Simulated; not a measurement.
Pd, 46 electrons, occupied as [Kr] 4d10.

Method: non-relativistic Kohn-Sham, LDA (Slater exchange, Perdew-Wang correlation), spin-polarised, spherical densities, point nucleus; relativity is left out, which matters for an element this heavy; computed with a radial shooting solver on a logarithmic mesh with Libxc functionals.

Energy parts (Ry):
part                        energy
total                  -9870.69867
kinetic                 9864.46358
electron-nucleus      -23525.70628
Hartree                 4063.25044
exchange-correlation    -272.70641

Orbitals (lengths in bohr, moments of r in powers of bohr):
orbital  occ.  eigenvalue (Ry)     <r^2>   <1/r>
1s          2        -1720.270  0.001469   45.44
2s          2        -246.2104   0.02434   10.32
2p          6        -228.8168   0.01841   10.32
3s          2        -44.12180    0.1761   3.651
3p          6        -37.16160    0.1718   3.570
3d         10        -24.26441    0.1525   3.415
4s          2         -5.77820     1.084   1.403
4p          6         -3.63028     1.286   1.282
4d         10         -0.32143     3.177  0.8897

The highest occupied level is 4d at -4.373 eV. The electron density at the nucleus is 6.802e+04 e/bohr^3. The density falls to 0.001 e/bohr^3 at r = 4.05 bohr.

The calculation behind this took 0.3 s (wall time) on one thread (processor not recorded).
